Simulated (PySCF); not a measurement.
# Level dependence for Methylgermylbromide ([CH3][GeH2][Br], CH5BrGe)

Geometry:
```json
{"atom": "C1", "x (Å)": "-0.788", "y (Å)": "0.860", "z (Å)": "0.426"}
{"atom": "Ge2", "x (Å)": "0.945", "y (Å)": "-0.012", "z (Å)": "0.394"}
{"atom": "Br3", "x (Å)": "2.515", "y (Å)": "1.534", "z (Å)": "1.113"}
{"atom": "H4", "x (Å)": "-1.015", "y (Å)": "1.195", "z (Å)": "1.448"}
{"atom": "H5", "x (Å)": "-1.569", "y (Å)": "0.157", "z (Å)": "0.098"}
{"atom": "H6", "x (Å)": "-0.784", "y (Å)": "1.732", "z (Å)": "-0.242"}
{"atom": "H7", "x (Å)": "1.023", "y (Å)": "-1.199", "z (Å)": "1.369"}
{"atom": "H8", "x (Å)": "1.371", "y (Å)": "-0.438", "z (Å)": "-1.021"}
```

Two-component X2C with spin–orbit coupling, PySCF, PBE0-D3(BJ)/def2-SVP geometry. At PBE0/pcSseg-1 (x2c-TZVPall-2c with free s on Br, x2c-TZVPall-2c with free s on Ge), spin–orbit X2C: σ(Br, atom 3), ppm = 3050; Vzz(Br, atom 3), au = 5.272.

How do these values move with PBE/pcJ-1 (dyall-v2z on Br, dyall-v2z on Ge), spin–orbit X2C; PBE0/pcJ-2 (dyall-v3z on Br, dyall-v3z on Ge), spin–orbit X2C; B3LYP/pcJ-1 (dyall-v2z on Br, dyall-v2z on Ge), spin–orbit X2C; BHandHLYP/pcJ-1 (dyall-v2z on Br, dyall-v2z on Ge), spin–orbit X2C; KT2/pcJ-1 (dyall-v2z on Br, dyall-v2z on Ge), spin–orbit X2C; PBE0/pcJ-1 (dyall-v2z on Br, dyall-v2z on Ge), spin–orbit X2C?

## Answers


| level | σ(Br, atom 3), ppm | Vzz(Br, atom 3), au | basis functions |
| --- | --- | --- | --- |
| PBE/pcJ-1 (dyall-v2z on Br, dyall-v2z on Ge), spin–orbit X2C | 2967 | 5.531 | 243 |
| PBE0/pcJ-2 (dyall-v3z on Br, dyall-v3z on Ge), spin–orbit X2C | 3045 | 5.287 | 427 |
| B3LYP/pcJ-1 (dyall-v2z on Br, dyall-v2z on Ge), spin–orbit X2C | 3004 | 5.546 | 243 |
| BHandHLYP/pcJ-1 (dyall-v2z on Br, dyall-v2z on Ge), spin–orbit X2C | 3098 | 5.454 | 243 |
| KT2/pcJ-1 (dyall-v2z on Br, dyall-v2z on Ge), spin–orbit X2C | 2998 | 5.390 | 243 |
| PBE0/pcJ-1 (dyall-v2z on Br, dyall-v2z on Ge), spin–orbit X2C | 3056 | 5.490 | 243 |

σ(Br, atom 3), ppm: from 2967 (PBE/pcJ-1 (dyall-v2z on Br, dyall-v2z on Ge), spin–orbit X2C) to 3098 (BHandHLYP/pcJ-1 (dyall-v2z on Br, dyall-v2z on Ge), spin–orbit X2C). Vzz(Br, atom 3), au: from 5.272 (PBE0/pcSseg-1 (x2c-TZVPall-2c with free s on Br, x2c-TZVPall-2c with free s on Ge), spin–orbit X2C) to 5.546 (B3LYP/pcJ-1 (dyall-v2z on Br, dyall-v2z on Ge), spin–orbit X2C).

Cost: 7 timed runs behind this (inputs of 8 atoms) took 35 s to 5.4 min of wall time each (median 2 min), on one thread of various AMD EPYC, Arm Neoverse and Intel Xeon processors. The hosts were shared, so the times are rough.
